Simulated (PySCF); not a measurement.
AlH5O3S, neutral, multiplicity 1. Atoms are numbered in the order given.

```xyz
10

Al     0.5904     0.1573    -0.2725
O      0.5437     1.8000     0.2800
H      1.2553     2.1158     0.8588
O      1.9666    -0.7868     0.1649
H      2.1079    -1.6628    -0.2250
O     -0.3465    -0.1606    -1.7282
H     -0.2109     0.3859    -2.5192
S     -1.5457    -0.6238     0.9338
H     -1.6462     0.7161     1.1786
H     -1.7599    -0.4407    -0.4259
```

Coordinates come from a PBE-D3(BJ)/def2-SVP optimisation. The structure was generated by enumeration; whether it is a known compound was not checked. One conformer was computed; it need not be the lowest.

Method: PBE-D3(BJ)/def2-SVP in PySCF.

Frequencies are harmonic and unscaled.

Estimate the vibrational spectrum. (Estimate from the structure and the level; the computed values follow.)


```json
[
 {"mode": "1", "ν (cm⁻¹)": "60", "IR (km/mol)": "5.2", "moving atoms (share of kinetic energy)": "O 52 %, H 26 %, S 14 %, Al 8 %"},
 {"mode": "2", "ν (cm⁻¹)": "122", "IR (km/mol)": "8.6", "moving atoms (share of kinetic energy)": "O 65 %, S 20 %"},
 {"mode": "3", "ν (cm⁻¹)": "158", "IR (km/mol)": "80.4", "moving atoms (share of kinetic energy)": "H 66 %, O 26 %"},
 {"mode": "4", "ν (cm⁻¹)": "186", "IR (km/mol)": "30.0", "moving atoms (share of kinetic energy)": "H 45 %, O 32 %, S 13 %, Al 9 %"},
 {"mode": "5", "ν (cm⁻¹)": "194", "IR (km/mol)": "2.7", "moving atoms (share of kinetic energy)": "S 48 %, O 22 %, H 17 %, Al 13 %"},
 {"mode": "6", "ν (cm⁻¹)": "233", "IR (km/mol)": "23.1", "moving atoms (share of kinetic energy)": "H 55 %, O 36 %, Al 9 %"},
 {"mode": "7", "ν (cm⁻¹)": "269", "IR (km/mol)": "10.0", "moving atoms (share of kinetic energy)": "H 71 %, O 20 %"},
 {"mode": "8", "ν (cm⁻¹)": "274", "IR (km/mol)": "24.3", "moving atoms (share of kinetic energy)": "H 68 %, O 29 %"},
 {"mode": "9", "ν (cm⁻¹)": "306", "IR (km/mol)": "162.1", "moving atoms (share of kinetic energy)": "H 39 %, Al 33 %, O 25 %"},
 {"mode": "10", "ν (cm⁻¹)": "312", "IR (km/mol)": "99.1", "moving atoms (share of kinetic energy)": "H 53 %, O 29 %, Al 18 %"},
 {"mode": "11", "ν (cm⁻¹)": "396", "IR (km/mol)": "43.5", "moving atoms (share of kinetic energy)": "H 88 %"},
 {"mode": "12", "ν (cm⁻¹)": "506", "IR (km/mol)": "174.5", "moving atoms (share of kinetic energy)": "H 85 %, O 10 %"},
 {"mode": "13", "ν (cm⁻¹)": "598", "IR (km/mol)": "91.6", "moving atoms (share of kinetic energy)": "H 65 %, O 34 %"},
 {"mode": "14", "ν (cm⁻¹)": "639", "IR (km/mol)": "130.7", "moving atoms (share of kinetic energy)": "O 53 %, H 46 %"},
 {"mode": "15", "ν (cm⁻¹)": "646", "IR (km/mol)": "109.7", "moving atoms (share of kinetic energy)": "H 57 %, O 41 %"},
 {"mode": "16", "ν (cm⁻¹)": "680", "IR (km/mol)": "171.6", "moving atoms (share of kinetic energy)": "H 76 %, O 20 %"},
 {"mode": "17", "ν (cm⁻¹)": "855", "IR (km/mol)": "112.9", "moving atoms (share of kinetic energy)": "Al 48 %, O 39 %, H 13 %"},
 {"mode": "18", "ν (cm⁻¹)": "889", "IR (km/mol)": "107.5", "moving atoms (share of kinetic energy)": "Al 50 %, O 42 %"},
 {"mode": "19", "ν (cm⁻¹)": "1160", "IR (km/mol)": "0.2", "moving atoms (share of kinetic energy)": "H 97 %"},
 {"mode": "20", "ν (cm⁻¹)": "2365", "IR (km/mol)": "207.0", "moving atoms (share of kinetic energy)": "H 97 %"},
 {"mode": "21", "ν (cm⁻¹)": "2600", "IR (km/mol)": "11.2", "moving atoms (share of kinetic energy)": "H 97 %"},
 {"mode": "22", "ν (cm⁻¹)": "3792", "IR (km/mol)": "58.6", "moving atoms (share of kinetic energy)": "H 94 %"},
 {"mode": "23", "ν (cm⁻¹)": "3805", "IR (km/mol)": "52.2", "moving atoms (share of kinetic energy)": "H 94 %"},
 {"mode": "24", "ν (cm⁻¹)": "3819", "IR (km/mol)": "54.7", "moving atoms (share of kinetic energy)": "H 94 %"}
]
```
